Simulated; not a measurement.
All-electron atom: Ra in [Rn] 6d1.5 7s0.5 (fractional occupations, a model configuration).

Method: Dirac Kohn-Sham, PBE, spin-unpolarised, spherical densities, point nucleus; open shells are shared between the two j in proportion to 2j + 1; computed with a radial shooting solver on a logarithmic mesh with Libxc functionals.

Energy parts (eV):
part                       energy
total                  -681649.70
kinetic                 817724.27
electron-nucleus      -1744587.23
Hartree                 257233.53
exchange-correlation    -12020.28

Orbitals (lengths in bohr, moments of r in powers of bohr; r(90%) holds 90 % of the orbital's charge):
orbital  occ.  eigenvalue (eV)   <1/r>  r(90%)      <r^2>      <r>  small-component weight
1s1/2       2        -104022.7   113.8  0.0268  0.0002958  0.01455                1.15e-01
2s1/2       2        -19095.73   28.49  0.0953   0.004392  0.06041                2.69e-02
2p1/2       2        -18381.96   28.40  0.0829   0.003055  0.04921                2.70e-02
2p3/2       4        -15305.27   21.65  0.0957   0.004227  0.05890                2.32e-02
3s1/2       2        -4735.108   10.40   0.232    0.02841   0.1571                9.16e-03
3p1/2       2        -4412.160   10.30   0.224    0.02565   0.1480                9.10e-03
3p3/2       4        -3711.774   8.523   0.248    0.03185   0.1655                8.00e-03
3d3/2       4        -3193.900   8.426   0.223    0.02405   0.1431                7.89e-03
3d5/2       6        -3048.747   8.052   0.229    0.02571   0.1484                7.60e-03
4s1/2       2        -1160.958   4.445   0.492     0.1334   0.3436                3.26e-03
4p1/2       2        -1017.703   4.331   0.497     0.1340   0.3429                3.16e-03
4p3/2       4        -839.4086   3.719   0.547     0.1628   0.3786                2.73e-03
4d3/2       4        -609.3702   3.533   0.561     0.1647   0.3779                2.52e-03
4d5/2       6        -576.2710   3.402   0.576     0.1742   0.3888                2.42e-03
4f5/2       6        -275.1938   3.112   0.602     0.1749   0.3850                2.07e-03
4f7/2       8        -266.9647   3.062   0.610     0.1799   0.3907                2.03e-03
5s1/2       2        -240.7305   1.928    1.04     0.5997   0.7323                9.83e-04
5p1/2       2        -187.5452   1.813    1.10     0.6630   0.7682                8.92e-04
5p3/2       4        -148.4553   1.589    1.21     0.8104   0.8494                7.52e-04
5d3/2       4         -71.4894   1.352    1.44      1.092   0.9790                5.66e-04
5d5/2       6         -65.9410   1.304    1.48      1.163    1.010                5.36e-04
6s1/2       2         -34.1217  0.7834    2.40      3.162    1.681                2.16e-04
6p1/2       2         -20.1490  0.6772    2.79      4.175    1.923                1.64e-04
6p3/2       4         -14.5870  0.5860    3.19      5.416    2.188                1.26e-04
7s1/2     0.5          -3.0792  0.2571    7.19      26.96    4.872                2.41e-05
6d3/2     0.6          -1.2081  0.2998    7.32      24.40    4.435                3.15e-05
6d5/2     0.9          -1.0031  0.2775    7.96      28.67    4.798                2.68e-05

The highest occupied level is 6d5/2 at -1.003 eV. Summed over all electrons, <r^2> = 113.3 bohr^2, which gives a Langevin (diamagnetic) susceptibility term of -89.7 x 10^-6 cm^3/mol.

The run behind this took 0.22 s of wall time on one thread (processor not recorded).
